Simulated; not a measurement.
Reactions of CH₅GaSSe (`S[CH]([GaH2])[SeH]`).

Isolated molecules relaxed with PBE0-D4/def2-TZVP; ΔE leaves out vibrations. CCSD(T)/CBS adds triple-zeta CCSD(T) − MP2 to the extrapolated MP2 energy (def2 sets, frozen cores). This one scheme is used for every species. DFT in def2-TZVPP. def2 core potentials past Kr. For Ga, Ge, In, Se outer-core shells are correlated without core-valence functions, which leaves a few kJ/mol of doubt a bond. Scalar relativity is left out up to krypton. One conformer a species, not always the lowest. Close contacts that the SMILES don't draw, and that count in the energies: Ga···S 2.61 Å in `S[CH]([GaH2])[SeH]`; Ga···S 2.62 Å in `S[CH2][GaH2]`; Ga···S 2.58 Å in `[SiH3][CH](S)[GaH2]`.

```csv
reaction,r2SCAN-D4 (kJ/mol),PBE0-D4 (kJ/mol),CCSD(T)/CBS(def2) (kJ/mol)
`S[CH]([GaH2])[SeH]` + `C#CF` → `FC#C[SeH]` + `S[CH2][GaH2]`,2,1,11
`S[CH]([GaH2])[SeH]` + H–F → `FC(S)[SeH]` + `[GaH3]`,91,97,112
`S[CH]([GaH2])[SeH]` + `N[SiH2][AlH2]` → `N[SiH2][AlH][SeH]` + `S[CH2][GaH2]`,-179,-175,-172
`S[CH]([GaH2])[SeH]` + `CO[SiH2]C` → `CO[SiH](C)[SeH]` + `S[CH2][GaH2]`,-123,-121,-118
`S[CH]([GaH2])[SeH]` + SiH₄ → `[SiH3][CH](S)[GaH2]` + H₂Se,-48,-48,-47
`S[CH]([GaH2])[SeH]` + `[CH2]1[CH2][GeH2]1` → `[SeH][CH]1[CH2][GeH2]1` + `S[CH2][GaH2]`,3,2,2
`S[CH]([GaH2])[SeH]` + NH₃ → `NC(S)[SeH]` + `[GaH3]`,76,73,85
`S[CH]([GaH2])[SeH]` + `[CH3][InH2]` → `[CH3][InH][SeH]` + `S[CH2][GaH2]`,-172,-168,-171
`S[CH]([GaH2])[SeH]` + H₂ → `S[CH2][GaH2]` + H₂Se,-60,-60,-56
`S[CH]([GaH2])[SeH]` + `B[CH2][GeH3]` → `B[CH2][GeH2][SeH]` + `S[CH2][GaH2]`,-102,-102,-98
```

Largest T1 diagnostic: 0.013, for `[SiH3][CH](S)[GaH2]`.

Wall-clock times of runs on species here (2 to 13 atoms): PBE0-D4/def2-TZVPP single point (23 runs), 0.05 to 7 s each on 2 to 4 threads, plus one NVIDIA H100 GPU for one of the runs; PBE0-D4/def2-TZVP vibrational analysis (20 runs), 0.15 s to 4.3 min each on 2 to 4 threads. They ran on various AMD EPYC, Arm Neoverse and Intel Xeon processors (where recorded). Some hosts and some GPUs were shared with other jobs. The program was a development build.
